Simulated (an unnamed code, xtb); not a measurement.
# Ranking isomers of CHCl2Si

4 gas-phase structures of CHCl2Si, found in a search over its isomers (lower ones may exist). Each was relaxed with GFN2-xTB:

A. `Cl/[C]=[SiH]\Cl`, a doublet
B. `[CH]=[Si](Cl)Cl`, a doublet
C. a doublet given by its coordinates
D. a doublet given by its coordinates

C (Å):

```yaml
atoms:
  - { symbol: C, position_ang: [0.0470, 0.7946, -0.2097] }
  - { symbol: Cl, position_ang: [-0.0356, -1.7098, -1.9790] }
  - { symbol: Cl, position_ang: [-0.3442, 1.8359, 1.1047] }
  - { symbol: Si, position_ang: [-0.1380, -1.0229, -0.0509] }
  - { symbol: H, position_ang: [0.9156, 1.1778, -0.7433] }
```

Close contacts (Å): C1–Cl3 1.72, C1–Si4 1.83, Cl2–Si4 2.05, C1–H5 1.09.

D (Å):

```xyz
5

C     0.4298   -0.1660    0.1321
Cl   -1.2053    0.4479   -0.2581
Cl    1.3987   -0.3124   -1.3792
Si    1.1472    1.1791    1.3948
H     0.2989   -1.1874    0.4968
```

Close contacts (Å): C1–Cl2 1.79, C1–Cl3 1.80, C1–Si4 1.98, C1–H5 1.09.

Problem. Make a reasoned guess at their ranking by r2SCAN-D4/def2-SVP single-point energy.

Solution. Calculated order at r2SCAN-D4/def2-SVP: B (0.0), C (11.1), D (149.2), A (149.8) kJ/mol. Less than 1 kcal/mol parts D and A, so the order within that pair means little.

Energies above the lowest of each column, in kJ/mol; the last columns are at B3LYP-D3(BJ)/6-311G** geometries and were run for some of them only (a dash: not run or not comparable):

| structure | GFN2-xTB | HF/STO-3G | r2SCAN-D4/def2-SVP | B3LYP-D3(BJ)/6-311G** | CCSD(T)/def2-SVP |
| --- | --- | --- | --- | --- | --- |
| B | 0.0 | 44.4 | 0.0 | 16.9 | 0.9 |
| C | 14.7 | 0.0 | 11.1 | 0.0 | 0.0 |
| D | 103.1 | 150.0 | 149.2 | – | – |
| A | 60.3 | 199.2 | 149.8 | – | – |

CCSD(T)/def2-SVP has B and C within 1 kcal/mol of each other at the bottom, and every level picks one of them. CCSD(T)/def2-SVP orders those it was run on as C (0.0), B (0.9) kJ/mol. Less than 1 kcal/mol parts C and B, so the order within that pair means little. Frequencies (B3LYP-D3(BJ)/6-311G**) were run for B, C alone. Open shells are spin-unrestricted, some with notable spin contamination.

Over these structures GFN2-xTB departs from r2SCAN-D4/def2-SVP by 34.8 kJ/mol on average once a common shift is removed. The r2SCAN-D4/def2-SVP energy: about 2.7 s on a shared host (unnamed code, xtb 6.7.1 (Pople sets with spherical d functions)).

Hardware for the timed run behind this: 2 threads of Intel Xeon Platinum 8259CL (Skylake/Cascade Lake). The machine was shared, and the unnamed code was a development build.
